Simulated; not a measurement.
Species: Cm+. Configuration: [Rn] 5f7 7s2. Calculated with a radial shooting solver on a logarithmic mesh with Libxc functionals: Dirac Kohn-Sham, LDA (Slater exchange, VWN5 correlation), spin-unpolarised, spherical densities, finite nucleus; open shells are shared between the two j in proportion to 2j + 1; Fermi nuclear charge, rms radius 5.8153 fm. Some entries of the table are withheld. Estimate them.

orbital,occ.,eigenvalue (eV),<1/r> (bohr^-1)
1s1/2,2,-128277.0,132.3
2s1/2,2,-24364.72,33.78
2p1/2,2,-23566.63,33.81
2p3/2,4,-18832.53,23.94
3s1/2,2,-6242.705,12.23
3p1/2,2,-5870.776,12.16
3p3/2,4,-4767.977,9.543
3d3/2,4,-4173.547,9.450
3d5/2,6,-3955.135,8.945
4s1/2,2,-1637.277,5.254
4p1/2,2,-1466.032,5.151
4p3/2,4,-1172.083,4.248
4d3/2,4,-898.2977,4.074
4d5/2,6,-845.0127,3.896
4f5/2,6,(1),3.647
4f7/2,8,(2),3.580
5s1/2,2,-379.4814,2.368
5p1/2,2,-310.3733,2.259
5p3/2,4,-236.6700,1.917
5d3/2,4,-134.8723,1.697
5d5/2,6,-123.8680,1.628
6s1/2,2,-63.6702,0.9977
6p1/2,2,-43.0987,(3)
6p3/2,4,-31.0330,(4)
5f5/2,3,(5),(6)
5f7/2,4,(7),(8)
7s1/2,2,-10.7509,0.3640
6d3/2,0,-9.4148,0.4826
6d5/2,0,-8.6577,0.4553
7p1/2,0,-6.9675,0.2977
7p3/2,0,-5.6982,0.2594

Answer. 
(1) 4f5/2 eigenvalue (eV): -484.1411
(2) 4f7/2 eigenvalue (eV): -469.7499
(3) 6p1/2 <1/r> (bohr^-1): 0.8873
(4) 6p3/2 <1/r> (bohr^-1): 0.7409
(5) 5f5/2 eigenvalue (eV): -15.3954
(6) 5f5/2 <1/r> (bohr^-1): 1.110
(7) 5f7/2 eigenvalue (eV): -13.9856
(8) 5f7/2 <1/r> (bohr^-1): 1.078

The calculation behind this needed 0.27 s (wall time) on one thread (processor not recorded).
